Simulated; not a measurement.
Program: an electronic-structure code.

Input:

```yaml
crystal:
  periodic: [false, false, false]
  atoms:
    - { symbol: Sn, position_ang: [-0.221774, -0.176348, -0.263581] }
    - { symbol: H, position_ang: [-0.950384, -0.55649, 1.256826] }
    - { symbol: Cl, position_ang: [2.069978, -0.923846, -0.229557] }
    - { symbol: H, position_ang: [-0.245609, 1.48368, -0.72536] }
    - { symbol: H, position_ang: [-0.925274, -1.168876, -1.507799] }
    - { symbol: O, position_ang: [1.075537, 1.463479, 1.924235] }
    - { symbol: Si, position_ang: [2.708738, 1.925695, 1.80184] }
    - { symbol: H, position_ang: [3.648596, 0.832566, 2.212111] }
    - { symbol: H, position_ang: [2.909254, 2.313741, 0.37641] }
    - { symbol: H, position_ang: [2.964467, 3.116141, 2.686711] }
    - { symbol: H, position_ang: [0.800073, 1.139857, 2.801965] }
basis:
  gaussian: { orbitals: def2-SVP }
hamiltonian:
  xc: blyp
  dispersion: d4
neb:
  order_check: false
  images: 5
  f_tol: 0.5
  max_iterations: 8
  final_atoms:
    - { symbol: Sn, position: [0.58415924, 0.03576715, -0.43159109] }
    - { symbol: H, position: [-1.52647138, 1.01745837, 2.83169602] }
    - { symbol: Cl, position: [2.51022039, -0.14020552, -1.83584374] }
    - { symbol: H, position: [-0.57933435, 1.0495256, -1.20263229] }
    - { symbol: H, position: [0.11517123, -1.54835799, 0.06582159] }
    - { symbol: O, position: [1.22942809, 1.00742153, 1.2026912] }
    - { symbol: Si, position: [2.73899565, 1.59370832, 1.66348409] }
    - { symbol: H, position: [3.76383873, 0.49718854, 1.73743553] }
    - { symbol: H, position: [3.23886214, 2.64696589, 0.71574286] }
    - { symbol: H, position: [2.56901702, 2.19876509, 3.02439219] }
    - { symbol: H, position: [-0.81028476, 1.09136202, 2.56260464] }
  initial_path: idpp
```

Launched with:

```bash
$ dft run input.yaml --threads 4 --pin off --max-ram 5120MiB --backend cpu --events-out ev --progress --plain --runs-dir out
```

What happens when this is run?

The input was rejected before any iteration.

```
Error: 11 input errors — fix all and re-run
  1. invalid value for `neb.final_atoms`: atom 0 takes position alone, and under basis.gaussian position_ang alone
  2. invalid value for `neb.final_atoms`: atom 1 takes position alone, and under basis.gaussian position_ang alone
  3. invalid value for `neb.final_atoms`: atom 2 takes position alone, and under basis.gaussian position_ang alone
  4. invalid value for `neb.final_atoms`: atom 3 takes position alone, and under basis.gaussian position_ang alone
  5. invalid value for `neb.final_atoms`: atom 4 takes position alone, and under basis.gaussian position_ang alone
  6. invalid value for `neb.final_atoms`: atom 5 takes position alone, and under basis.gaussian position_ang alone
  7. invalid value for `neb.final_atoms`: atom 6 takes position alone, and under basis.gaussian position_ang alone
  8. invalid value for `neb.final_atoms`: atom 7 takes position alone, and under basis.gaussian position_ang alone
  9. invalid value for `neb.final_atoms`: atom 8 takes position alone, and under basis.gaussian position_ang alone
 10. invalid value for `neb.final_atoms`: atom 9 takes position alone, and under basis.gaussian position_ang alone
 11. invalid value for `neb.final_atoms`: atom 10 takes position alone, and under basis.gaussian position_ang alone
```

Cost: the BLYP-D4/def2-SVP path search behind this (11 atoms in its input) lasted 0.02 s of wall time on 4 threads of Arm Neoverse V2. The host was shared with other jobs. The program was a development build.
